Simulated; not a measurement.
`C=C[SiH2]Br` + HI → `C=C[SiH2]I` + HBr at 298.15 K and 1 bar (ligand exchange at the Si–Br bond).

Calculated with an electronic-structure code (gas phase, PBE0-D4/def2-TZVP geometries, no zero-point term in ΔE). CCSD(T)/CBS is the MP2 limit (def2-TZVPP, def2-QZVPP) plus CCSD(T) − MP2 in def2-TZVPP, frozen cores. def2 core potentials past Kr. For Br, I outer-core shells are correlated without core-valence functions, which leaves a few kJ/mol of doubt a bond. Scalar relativity is left out up to krypton. One conformer a species, not always the lowest.

```
      species  CCSD(T)/CBS energy (Eh)  H − E (kJ/mol)  S (J/(mol·K))
`C=C[SiH2]Br`              -2941.53535           177.4          331.7
           HI               -298.03592            22.7          206.5
 `C=C[SiH2]I`               -665.64962           176.8          340.0
          HBr              -2573.91920            24.6          198.6
```

H − E and S are ideal-gas, rigid-rotor, harmonic terms from PBE0-D4/def2-TZVP, for one conformer and one mirror image of each species. 1 Eh = 2625.50 kJ/mol, R = 8.31446 J/(mol·K).

Task: By hand: ΔE, ΔH, ΔS and ΔG.

Result: ΔE = (-665.64962) + (-2573.91920) − (-2941.53535) − (-298.03592) = 0.00245 Eh = 6.4 kJ/mol. Δ(H − E) = 176.8 + 24.6 − 177.4 − 22.7 = 1.3, so ΔH = 7.7 kJ/mol. ΔS = 340.0 + 198.6 − 331.7 − 206.5 = 0.4 J/(mol·K). ΔG = 7.7 − 298.15 × (0.4)/1000 = 7.6 kJ/mol.

Task: By hand: the equilibrium constant, and the temperature at which ΔG would vanish if ΔH and ΔS stayed fixed.

Result: log₁₀ K = −ΔG/(RT ln 10) = -1.3. ΔG = 0 at ΔH/ΔS = 19250 K, far beyond where these terms or the molecules hold.

The number of gas molecules stays the same, so ΔS is small and ΔH decides. A doubt of 5 kJ/mol in ΔE shifts log₁₀ K by 0.9 here. Other conformers and mirror images would add mixing entropy, several J/(mol·K) or more a flexible species. These are equilibria of isolated gas molecules and say nothing of rates. Largest T1 diagnostic: 0.010 (customary marks: 0.02 for closed shells, 0.045 for open ones).

Wall times of runs on species here (2 to 9 atoms): PBE0-D4/def2-TZVPP single point (4 runs), 0.35 to 2.6 s each on 2 to 4 threads; PBE0-D4/def2-TZVP relaxation (4 runs), 2 to 30 s each on 2 to 4 threads; MP2/def2-QZVPP single point (2 runs), 15 to 17 s each on 4 threads; PBE0-D4/def2-TZVP vibrational analysis (4 runs), 3.5 s to 1.8 min each on 2 to 4 threads. They ran on various AMD EPYC, Arm Neoverse and Intel Xeon processors (where recorded). Some hosts were shared with other jobs. The program was a development build.
